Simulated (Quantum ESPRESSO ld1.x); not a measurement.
Question: All-electron atom: Fr in [Rn] 7s1 (the NIST ground configuration). All-electron calculation, Dirac Kohn-Sham, LDA (Slater exchange, VWN5 correlation), spin-unpolarised, spherical densities, point nucleus. Program: ld1.x of Quantum ESPRESSO 7.5. Some entries of the table are withheld. Estimate them.

| orbital | occ. | eigenvalue (eV) | <r> (bohr) |
|---|---|---|---|
| 1s1/2 | 2 | -101135 | 0.01480 |
| 2s1/2 | 2 | -18483.7 | 0.06148 |
| 2p1/2 | 2 | (1) | 0.05012 |
| 2p3/2 | 4 | (2) | 0.05968 |
| 3s1/2 | 2 | -4557.92 | 0.1599 |
| 3p1/2 | 2 | -4243.98 | 0.1507 |
| 3p3/2 | 4 | -3584.40 | 0.1680 |
| 3d3/2 | 4 | -3076.65 | 0.1453 |
| 3d5/2 | 6 | -2939.17 | 0.1505 |
| 4s1/2 | 2 | -1101.54 | 0.3501 |
| 4p1/2 | 2 | -962.827 | 0.3496 |
| 4p3/2 | 4 | -795.706 | 0.3853 |
| 4d3/2 | 4 | -571.751 | 0.3852 |
| 4d5/2 | 6 | -540.666 | 0.3962 |
| 4f5/2 | 6 | -247.557 | 0.3945 |
| 4f7/2 | 8 | -239.933 | 0.4002 |
| 5s1/2 | 2 | (3) | 0.7500 |
| 5p1/2 | 2 | -169.853 | 0.7886 |
| 5p3/2 | 4 | -133.778 | 0.8721 |
| 5d3/2 | 4 | -60.3121 | 1.017 |
| 5d5/2 | 6 | -55.3205 | 1.050 |
| 6s1/2 | 2 | -28.4973 | 1.762 |
| 6p1/2 | 2 | -15.7515 | 2.052 |
| 6p3/2 | 4 | -11.1283 | 2.356 |
| 7s1/2 | 1 | -2.3342 | 5.393 |
| 7p1/2 | 0 | (4) | 7.487 |
| 7p3/2 | 0 | (5) | 8.477 |
| 6d3/2 | 0 | -0.3679 | 6.283 |
| 6d5/2 | 0 | -0.2852 | 6.786 |

Answer: 
(1) 2p1/2 eigenvalue (eV): -17791.6
(2) 2p3/2 eigenvalue (eV): -14884.4
(3) 5s1/2 eigenvalue (eV): -220.896
(4) 7p1/2 eigenvalue (eV): -0.8296
(5) 7p3/2 eigenvalue (eV): -0.5939

The calculation behind this took 2 s on one thread (processor not recorded).
